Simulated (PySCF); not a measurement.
# C$_{4}$H$_{13}$NSi$_{3}$: full NMR table

| Property | Result |
| --- | --- |
| Formula | C4H13NSi3 |
| SMILES | NCC1=C[SiH2]C1([SiH3])[SiH3] |
| Point group of the computed structure | C1 |
| Degrees of unsaturation | 2 |
| Carbon signals | 4 |
| Proton signals | 5 |

Numbering as in the mapped SMILES `[NH2:1][CH2:2][C:3]1=[CH:4][SiH2:5][C:6]1([SiH3:7])[SiH3:8]`. Hydrogens are named by the atom that carries them.

Fast rotation and ring inversion assumed for equivalent nuclei, gas phase, a single conformation, relativity neglected. Shielding tensors at PBE0/pcSseg-1 (GIAO); coordinates at the GFN2-xTB level; PySCF 2.14.

Shifts are taken against calculated references (same method and geometry level): TMS for 1H, 13C, 29Si; 15N against NH3.

| carbon | δC, type | δH (multiplicity) | HMBC from (2–3 bonds) | span of the C tensor (ppm) |
| --- | --- | --- | --- | --- |
| C2 | 50.3, CH2 | 3.36 (s) | H(C4) | 37 |
| C3 | 187.5, C | – | H(C4), H(Si5), H(Si7)/H(Si8), H(C2) | 266 |
| C4 | 123.9, CH | 5.58 (t) | H(Si5), H(C2) | 185 |
| C6 | 11.5, C | – | H(C4), H(Si5), H(Si7)/H(Si8), H(C2) | 48 |

Other nuclei:
```csv
atoms,nucleus,environment,δ (ppm),σ (ppm)
H(Si5),1H,"hydrogen on a silicon bonded to 2 C, in a 4-membered ring",4.87,26.85
H(Si7)/H(Si8),1H,hydrogen on a silicon bonded to C,4.16,27.55
H(N1),1H,hydrogen on an amine nitrogen,0.87,30.84
Si5,29Si,"silicon bonded to 2 C, 2 H, in a 4-membered ring",-41.2,390.4
Si7/Si8,29Si,"silicon bonded to C, 3 H",-65.0,414.2
N1,15N,amine nitrogen,53.8,213.9
```

- Carbon types of the structure: 2 × C, 1 × CH, 1 × CH2, leaving 10 H on heteroatoms.
- δC 187.5: fully substituted alkene carbon.
- δC 123.9: alkene CH; an sp2 carbon of a C=C bond.
- δC 11.5: allylic fully substituted sp3 carbon bonded to 3 Si; an electropositive neighbour leaves it electron-rich and shielded.
- δH 3.36: hydrogen on an allylic sp3 CH2 bonded to N; its carbon carries N, an electronegative neighbour.
- δH 0.87: hydrogen on an amine nitrogen; exchangeable, gas-phase position.

OH and NH positions are those of a molecule without intermolecular hydrogen bonds; in solution they move with solvent, concentration and temperature, and exchange usually removes their couplings. Shifts are as computed. Against solution values, carbons near 30 ppm lie about +3 ppm off and those near 130 ppm about +5 ppm. Of 1211 compounds with measured shifts, 218 miss one by over three times the rms of a fit or turn the order of signals round; such compounds aren't used in these exercises. Experimental scales use liquid or dissolved standards, which lie at an offset from isolated NH3 (liquid NH3: subtract about 20 ppm). Multiplicities follow the n + 1 count of equivalent neighbours, as no J values were calculated; m marks all less simple cases, F and P coupling included.

Time and hardware: the PBE0/pcSseg-1 NMR shielding run behind this (21 atoms in its input) took 61 s on one thread of Arm Neoverse V1, with a peak memory of 1 GiB. The host was shared, so the time is rough.
